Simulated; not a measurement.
A nudged elastic band was laid between two geometries of C2H10O2Si2 (16 atoms, charge 0, multiplicity 1).

Method: UKS CAM-B3LYP-D4/STO-3G.

```
movable images  : 7
climbing image  : yes
spring          : 5.0 eV/Å²
optimiser       : quadratic models (default)
start path      : through a guess of the saddle point
force threshold : 0.05 eV/Å
iteration limit : 37
end points      : relaxed
```

Image 0:

```xyz
16
Properties=species:S:1:pos:R:3
O -0.095 2.044 2.656
C -0.694 0.837 2.117
O 0.050 0.458 0.934
Si -0.499 -1.026 0.281
C 0.543 -1.321 -1.233
Si 0.891 0.225 -2.226
H -0.010 2.611 1.809
H -0.640 0.080 2.938
H -1.783 0.992 1.874
H -1.897 -0.919 -0.067
H -0.364 -2.083 1.256
H 0.038 -2.052 -1.872
H 1.493 -1.775 -0.939
H 1.754 1.113 -1.494
H 1.531 -0.118 -3.469
H -0.340 0.911 -2.521
```

Image 8:

```xyz
16
Properties=species:S:1:pos:R:3
O -1.151 1.741 1.365
C -0.356 0.898 2.165
O 0.278 -0.183 1.286
Si -1.156 -0.830 0.163
C 0.050 -1.226 -1.265
Si 0.897 0.262 -2.007
H -1.652 0.971 0.795
H 0.459 1.465 2.664
H -0.900 0.276 2.918
H 0.910 0.334 0.678
H -1.107 -2.134 0.832
H -0.527 -1.717 -2.055
H 0.811 -1.951 -0.959
H 1.522 1.018 -0.941
H 1.937 -0.088 -2.937
H -0.037 1.142 -2.657
```

**Question.** What changes between the two ends?

**Answer.** Bonds broken: Si4–H10. Bonds formed: O3–H10.

**Question.** Give the energies along the band, and the barrier.

**Answer.** It converged. The highest image is number 3 of 0 to 8, 3.64 eV above the first end and 1.48 eV above the last; the last end lies 2.17 eV above the first. Neighbouring images differ by up to 3.6 eV, so the band resolves the path poorly. A vibrational analysis at the climbing image gives one clearly imaginary mode, 1325i cm⁻¹: a first-order saddle point. The orbitals stay closed-shell, which can raise the energy where a bond breaks towards radicals; this wasn't checked here. Limits of this set-up: minimal basis.

```
image  path coordinate (Å)  energy (eV)  Si4–H10 (Å)  O3–H10 (Å)
    0                 0.00         0.00         1.44        2.59
    1                 1.39         0.01         1.45        2.59
    2                 2.77         0.09         1.44        2.54
    3                 4.16         3.64         1.58        1.29
    4                 5.57         2.74         2.48        1.02
    5                 6.97         2.68         2.54        1.02
    6                 8.38         2.53         2.49        1.02
    7                 9.78         2.23         2.43        1.02
    8                11.19         2.17         2.43        1.02
```

**Question.** What is the geometry of the highest image?

**Answer.** 
```xyz
16
Properties=species:S:1:pos:R:3
O -0.071 1.856 2.860
C -0.495 0.625 2.233
O -0.294 0.702 0.778
Si -1.002 -0.805 -0.127
C 0.492 -1.278 -1.181
Si 0.968 -0.025 -2.481
H -0.697 2.541 2.431
H 0.146 -0.183 2.655
H -1.564 0.377 2.460
H -1.435 0.690 0.168
H -0.971 -1.781 0.956
H 0.275 -2.232 -1.673
H 1.349 -1.463 -0.526
H 1.223 1.258 -1.882
H 2.151 -0.435 -3.191
H -0.098 0.131 -3.436
```

Time of the run: 23 min on 1 thread of Arm Neoverse V1 (shared host), peak memory 0.23 GiB.
